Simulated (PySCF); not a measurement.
Isomers of C6H6FN, one GFN2-xTB conformer each. Single-point energies are computed at PBE0/pcSseg-1 (PySCF, gas phase, no added dispersion term), electronic only.

```
                      SMILES  GFN2-xTB relative energy (kcal/mol)
            C=Cc1cc(F)c[nH]1                                 13.6
           C=C/C(C)=C(/F)C#N                                 51.4
[H]/N=C1\[C@H](C#C)C[C@@H]1F                                 66.3
                Nc1cccc(F)c1                                  0.0
```

Conformers: `[CH2:1]=[CH:2][c:3]1[cH:4][c:5]([F:6])[cH:7][nH:8]1` with C1–C2–C3–C4 0°; `[CH2:1]=[CH:2]/[C:3]([CH3:4])=[C:5](/[F:6])[C:7]#[N:8]` with C1–C2–C3–C4 0°; `[H]/[N:8]=[C:7]1\[C@H:3]([C:2]#[CH:1])[CH2:4][C@@H:5]1[F:6]` with C2–C3–C4–C5 -129°, C3–C4–C5–F6 131°, C4–C5–C7–N8 165°, C2–C3–C7–C5 131°.

**Question.** What does PBE0/pcSseg-1 give for the same structures?

**Answer.** 
| SMILES | PBE0/pcSseg-1 E (Eh) | PBE0/pcSseg-1 (kcal/mol) | GFN2-xTB (kcal/mol) | point group |
| --- | --- | --- | --- | --- |
| Nc1cccc(F)c1 | -386.37011 | 0.0 | 0.0 | near Cs |
| C=Cc1cc(F)c[nH]1 | -386.32932 | 25.6 | 13.6 | Cs |
| C=C/C(C)=C(/F)C#N | -386.30048 | 43.7 | 51.4 | Cs |
| [H]/N=C1\[C@H](C#C)C[C@@H]1F | -386.24140 | 80.8 | 66.3 | C1 |

Both levels put the same isomer lowest; measured from each level's own lowest isomer, the values differ by up to 14.5 kcal/mol ([H]/N=C1\[C@H](C#C)C[C@@H]1F: 66.3 against 80.8). As drawn, the lowest has an aromatic ring, which the highest lacks; the highest has a four-membered ring, a C≡C bond and a C=N bond, which the lowest lacks.

**Question.** Which frontier levels, dipoles and rotational constants go with these structures?

**Answer.** 
| SMILES | HOMO (eV, PBE0/pcSseg-1) | LUMO (eV) | dipole (D) | A, B, C (MHz) |
| --- | --- | --- | --- | --- |
| Nc1cccc(F)c1 | -6.12 | -0.10 | 2.98 | 3763, 1805, 1221 |
| C=Cc1cc(F)c[nH]1 | -5.92 | -0.70 | 3.01 | 5354, 1340, 1072 |
| C=C/C(C)=C(/F)C#N | -7.32 | -2.09 | 4.28 | 2928, 1650, 1062 |
| [H]/N=C1\[C@H](C#C)C[C@@H]1F | -7.42 | -0.87 | 3.05 | 3565, 1525, 1272 |

Timing: 4 timed runs behind this (PBE0/pcSseg-1 NMR shielding; inputs of 14 atoms) needed 16 to 21 s of wall time each, on one thread of various AMD EPYC, Arm Neoverse and Intel Xeon processors. The hosts were shared, so the times are rough.
